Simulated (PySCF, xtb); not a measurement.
C2H4OSe, SMILES C1OC[Se]1.

Harmonic wavenumbers (cm⁻¹) from GFN2-xTB (xtb) at its own minimum, in rising order: 145, 410, 566, 700, 774, 846, 997, 1058, 1102, 1136, 1174, 1176, 1432, 1435, 2876, 2880, 2952, 2956.

### Question
What does PySCF 2.14.0 with PBE0-D3(BJ)/def2-SVP give at its own minimum? (An estimate is asked for; the answer gives what the named calculation found.)

### Answer
73, 450, 608, 782, 846, 873, 1026, 1144, 1150, 1185, 1266, 1307, 1490, 1520, 3052, 3061, 3125, 3127. Paired by order, the mean absolute difference is 90 cm⁻¹ and the zero-point energies are 35.2 and 37.3 kcal/mol.
